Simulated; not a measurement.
Isoelectronic series with 73 electrons, all held in the configuration [Xe] 4f14 5d3 6s2, which need not be the ground one along the series. Calculated with a radial shooting solver on a logarithmic mesh with Libxc functionals: scalar-relativistic Kohn-Sham, BLYP, spin-unpolarised, spherical densities, finite nucleus; Fermi nuclear charge, rms radius of each element as measured or else 0.836 A^(1/3) + 0.57 fm. Total energies (hartree) and mean radii <r> (bohr):

| ion | E (hartree) | 5d | 6s |
|---|---|---|---|
| Ta | -15603.2176 | 2.263 | 3.306 |
| Pt5+ | -18403.5543 | 1.342 | 2.056 |
| Bi10+ | -21493.7354 | 1.053 | 1.587 |
| Ra15+ | -24887.6871 | 0.8838 | 1.312 |
| Np20+ | -28604.5060 | 0.7670 | 1.124 |
| Cf25+ | -32666.2470 | 0.6799 | 0.9845 |
| Lr30+ | -37101.5176 | 0.6118 | 0.8749 |
| Hs35+ | -41947.6799 | 0.5567 | 0.7856 |
| Og45+ | -53063.0004 | 0.4724 | 0.6467 |

5d drops below 6s between Ta and Pt5+.

Cost: 9 timed runs behind this took 0.19 to 0.21 s of wall time each (median 0.2 s), on one thread (processor not recorded).
